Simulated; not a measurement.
Reactions of C$_{2}$H$_{6}$GeS (`C[C](=S)[GeH3]`).

Isolated molecules relaxed with PBE0-D4/def2-TZVP; ΔE leaves out vibrations. CCSD(T)/CBS is the MP2 limit (def2-TZVPP, def2-QZVPP) plus CCSD(T) − MP2 in def2-TZVPP, frozen cores. This one scheme is used for every species, atoms too. Open shells (•) are unrestricted, without spin–orbit coupling. Spin–orbit coupling would lower the free atoms: a little for C, S; clearly for Ge. For Ge outer-core shells are correlated without core-valence functions, so the limit isn't a true one: a few kJ/mol of doubt a bond, and 10 to 20 or more in all where bonds break to atoms. Scalar relativity is left out up to krypton. Each species was taken in one conformer, which may not be the lowest.

Q: Order these by ΔE at CCSD(T)/CBS, lowest first. (An estimate is asked.)
A. `C[C](=S)[GeH3]` → `CC=S` + `[GeH2]`
B. `C[C](=S)[GeH3]` → 2 C• + Ge• + 6 H• + S•
C. `C[C](=S)[GeH3]` + `[OH][Al]([Cl])[Cl]` → `C[O][Al]([Cl])[Cl]` + `S=[CH][GeH3]`
D. `C[C](=S)[GeH3]` + H₂ → `S=[CH][GeH3]` + CH₄
E. `C[C](=S)[GeH3]` + `CO[SiH2]N` → `CO[SiH2][NH][GeH3]` + `CC=S`

A: D (-43.8 kJ/mol), E (-20.1 kJ/mol), C (+84.2 kJ/mol), A (+156.9 kJ/mol), B (+3375.4 kJ/mol).

Largest T1 diagnostic: 0.016, for `CC=S`.

Wall-clock times of runs on species here: PBE0-D4/def2-TZVP vibrational analysis (7 runs), 0.15 s to 1.8 min each. They ran on 2 to 4 threads of Arm Neoverse V1 (where recorded). Some shared hosts; development build.
